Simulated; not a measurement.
Reactions of `C[BH][GeH2][Cl]`.

Calculated with an electronic-structure code (gas phase, PBE0-D4/def2-TZVP geometries, no zero-point term in ΔE). CCSD(T)/CBS adds triple-zeta CCSD(T) − MP2 to the extrapolated MP2 energy (def2 sets, frozen cores). This one scheme is used for every species. For Ge outer-core shells are correlated without core-valence functions, which leaves a few kJ/mol of doubt a bond. Scalar relativity is left out up to krypton. One conformer a species, not always the lowest.

**Question.** Order these by ΔE at CCSD(T)/CBS, lowest first. (Best estimate.)
A. `C[BH][GeH2][Cl]` + `C=C(O)Cl` → `C/C=C(\O)Cl` + `[BH2][GeH2][Cl]`
B. `C[BH][GeH2][Cl]` + `C[SiH3]` → `CB[SiH2]C` + `[Cl][GeH3]`
C. `C[BH][GeH2][Cl]` + `[CH3][GeH3]` → `C[BH][GeH2][CH3]` + `[Cl][GeH3]`
D. `C[BH][GeH2][Cl]` + `O=CO` → `CBOC=O` + `[Cl][GeH3]`
E. `C[BH][GeH2][Cl]` + CH₄ → `C[BH][GeH2][CH3]` + HCl
F. `C[BH][GeH2][Cl]` → `BC` + `[Cl][GeH]`
G. `C[BH][GeH2][Cl]` + `OC(F)(F)F` → `FC(F)(F)[O][GeH2][Cl]` + `BC`
H. `C[BH][GeH2][Cl]` + CH₃NH₂ → `C[NH][GeH2][Cl]` + `BC`

**Answer.** D (-109.6 kJ/mol), G (-30.3 kJ/mol), H (-17.2 kJ/mol), C (+13.9 kJ/mol), B (+27.1 kJ/mol), A (+45.9 kJ/mol), E (+99.9 kJ/mol), F (+117.0 kJ/mol).

Largest T1 diagnostic: 0.016, for `O=CO`.

Wall times of runs on species here: PBE0-D4/def2-TZVP vibrational analysis (14 runs), 1.5 s to 1.9 min each. They ran on 2 to 4 threads of various AMD EPYC, Arm Neoverse and Intel Xeon processors (where recorded). Some shared hosts; development build.
